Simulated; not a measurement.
Starting geometry of a relaxation: Si(Me)3(OH) (intended: SMILES C[Si](C)(C)O), flat 2D drawing taken as the geometry.

```xyz
15

C     -1.5927     1.0754     0.0000
Si     0.0720     0.2935     0.0000
C      1.7366    -0.4883     0.0000
C     -0.7099    -1.3711     0.0000
O      0.8538     1.9582     0.0000
H     -2.5744     1.5365     0.0000
H     -1.1305     2.0594     0.0000
H     -2.1708     0.1559     0.0000
H      2.7192    -0.9498     0.0000
H      2.3145     0.4307     0.0000
H      1.3985    -1.5195     0.0000
H     -1.1712    -2.3533     0.0000
H      0.2096    -1.9493     0.0000
H     -1.7426    -1.0325     0.0000
H      1.7879     2.1541     0.0000
```
Charge 0, spin multiplicity 1.

Q: Describe the outcome of relaxing it with PBE0/def2-TZVP, restricted.

A: After 33 energy evaluations the energy has fallen by 380.9 kcal/mol and the intended bonds are there. The end point (Cs): minimum.

Final geometry:
Distances (Å): C1–Si2 1.872, C1–H6 1.094, C1–H7 1.094, C1–H8 1.093, Si2–C3 1.872, Si2–C4 1.863, Si2–O5 1.660, C3–H9 1.094, C3–H10 1.094, C3–H11 1.093, C4–H12 1.093, C4–H13 1.093, C4–H14 1.093, O5–H15 0.957; angles (°): Si2–C1–H6 111.1, Si2–C1–H7 111.5, Si2–C1–H8 111.0, H6–C1–H7 107.4, H6–C1–H8 107.9, H7–C1–H8 107.8, C1–Si2–C3 109.4, C1–Si2–C4 111.0, C1–Si2–O5 110.3, C3–Si2–C4 111.0, C3–Si2–O5 110.3, C4–Si2–O5 104.8, Si2–C3–H9 111.1, Si2–C3–H10 111.5, Si2–C3–H11 111.0, H9–C3–H10 107.4, H9–C3–H11 107.9, H10–C3–H11 107.8, Si2–C4–H12 110.8, Si2–C4–H13 110.8, Si2–C4–H14 111.2, H12–C4–H13 107.9, H12–C4–H14 108.0, H13–C4–H14 108.0, Si2–O5–H15 117.4.

The run left the plane of its flat start without a push: numerical noise or an electronic solution of lower symmetry broke it. Bonds are judged by distance (1.2 times the sum of covalent radii, 1.32 for bridging hydrogen, 1.5 where pieces are held stiffly; atoms across a flat four-ring of two O, N, S or halogen bridges, and doubly bridged s-block atoms, are not joined).

The first relaxation and Hessian took around 16 core-minutes (rough).
